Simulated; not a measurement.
Values are calculated unless marked as measured or tabulated.
The astatine ion At+, configuration [Hg] 6p4. Code: a radial shooting solver on a logarithmic mesh with Libxc functionals. Model: scalar-relativistic Kohn-Sham, LDA (Slater exchange, Perdew-Wang correlation), spin-polarised, spherical densities, point nucleus; open shells are filled with parallel spins first (spin-orbit coupling, left out, can overturn this in heavy ions).

Normalised radial functions P(r) = r R(r), r in bohr:

```
   r/bohr * 5d up, o 6s up, + 6p down (the largest magnitude, 1.02, reaches the edge; | marks zero, & curves that meet)
 0.001972                             & o
 0.002673                             & o
 0.003623                             & o
  0.00491                             &  o
 0.006601                             *+ o
 0.008946                             *+o
  0.01212                             *+o
  0.01643                             o*+
  0.02227                            o|* +
  0.03018                          o  | *+
  0.04058                         o   |  +*
  0.05499                          o  |+     *
  0.07453                            +|o       *
    0.101                         +   |    o    *
   0.1369                         +   |    o *
    0.184                           * &
   0.2494                 *    o      |    +
    0.338               *       o     |     +
   0.4581                         *  +|   o
   0.6209                     +       |           o *
   0.8348                     +       |    o                     *
    1.131                  o          | +                        *
    1.533       o                     |             +   *
    2.078         o                   |       *          +
    2.816                 o           | *             +
    3.786                         o   *        +
    5.132                            o*  +
    6.955                             &+
```

5d up: eigenvalue -48.797 eV, 2 radial nodes at r = 0.174, 0.490 bohr, <r> = 1.12 bohr, 90 % of the charge inside 1.67 bohr. 6s up: eigenvalue -28.614 eV, 5 radial nodes at r = 0.0176, 0.0714, 0.184, 0.411, 0.929 bohr, <r> = 1.92 bohr, 90 % of the charge inside 2.77 bohr. 6p down: eigenvalue -14.064 eV, 4 radial nodes at r = 0.0661, 0.189, 0.445, 1.07 bohr, <r> = 2.48 bohr, 90 % of the charge inside 3.66 bohr.

Timing: the calculation behind this needed 0.31 s of wall time on one thread (processor not recorded).
